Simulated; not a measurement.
No32+, 70 electrons, occupied as [Xe] 4f14 5d2. Method: Dirac Kohn-Sham, PBE, spin-unpolarised, spherical densities, finite nucleus; open shells fill j = l - 1/2 first; Fermi nuclear charge, rms radius 5.9 fm (estimated from 0.836 A^(1/3) + 0.57 fm); computed with a radial shooting solver on a logarithmic mesh with Libxc functionals.

Unscreened Slater integrals over Kohn-Sham orbitals (cm^-1). Large and small components are both included. Empty in this configuration: 5d5/2.

integral          value
F0(5d3/2,5d3/2)  324320
F2(5d3/2,5d3/2)  171140
F0(5d3/2,5p3/2)  329510
F2(5d3/2,5p3/2)  174840
G1(5d3/2,5p3/2)  221700
G3(5d3/2,5p3/2)  142140
F0(5d3/2,5p1/2)  345120
G1(5d3/2,5p1/2)  213600
F0(5d3/2,5s1/2)  347230
G2(5d3/2,5s1/2)  164700
F0(5d3/2,5d5/2)  320150
F2(5d3/2,5d5/2)  168830
G2(5d3/2,5d5/2)  167940
G4(5d3/2,5d5/2)  116550
F0(5p3/2,5p3/2)  335200
F2(5p3/2,5p3/2)  179760
F0(5p3/2,5p1/2)  351830
G2(5p3/2,5p1/2)  171940
F0(5p3/2,5s1/2)  354110
G1(5p3/2,5s1/2)  220830
F0(5p3/2,5d5/2)  325090
F2(5p3/2,5d5/2)  172060
G1(5p3/2,5d5/2)  218060
G3(5p3/2,5d5/2)  139460
F0(5p1/2,5p1/2)  373120
F0(5p1/2,5s1/2)  375950
G1(5p1/2,5s1/2)  258630
F0(5p1/2,5d5/2)  339710
G3(5p1/2,5d5/2)  128240
F0(5s1/2,5s1/2)  378930
F0(5s1/2,5d5/2)  341700
G2(5s1/2,5d5/2)  154280
F0(5d5/2,5d5/2)  316220
F2(5d5/2,5d5/2)  167030
F4(5d5/2,5d5/2)  115870

Time and hardware: the run behind this took 0.15 s of wall time on one thread (processor not recorded).
